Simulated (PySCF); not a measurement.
Start geometry of `BrC(Br)(Br)F` from GFN2-xTB (Å):
```
atom  x, y, z in Å
F1     0.028   -0.002    1.433
C2    -0.004   -0.002    0.103
Br3    1.745   -0.546   -0.524
Br4   -0.385    1.790   -0.548
Br5   -1.350   -1.273   -0.503
```

Task: What comes out of this run: PySCF 2.14.0, PBE0-D3(BJ)/def2-SVP geometry optimisation, gas phase?

Result: 
```
atom  x, y, z in Å
F1    -1.111   -0.111   -0.893
C2    -0.076   -0.020   -0.072
Br3    1.430   -0.930   -0.877
Br4   -0.547   -0.855    1.610
Br5    0.334    1.852    0.197
```

The energy falls by 0.013 eV over 6 energy and gradient evaluations, the largest force component goes from 0.0067 to 2.3e-04 Eh/bohr, and the atoms move by 0.018 Å rms after alignment. The bond that changes most is C2–Br5 (sp3 C–F carbon to alkyl bromine), which shortens by 0.013 Å. Bonds longer at the end by more than 0.005 Å: 0 of 4; shorter: 3. Rotational constants go from 1092, 1058, 631.6 to 1082, 1081, 634.2 MHz. The orientation of the end geometry is arbitrary; only internal coordinates are fixed.

The run used 124 basis functions and 44 SCF cycles in all.

No frequency check.

Timing: the PBE0-D3(BJ)/def2-SVP geometry optimisation behind this (5 atoms in its input) took 56 s of wall time on one thread of Arm Neoverse V1, with a peak memory of 0.61 GiB. The host was shared, so the time is rough.
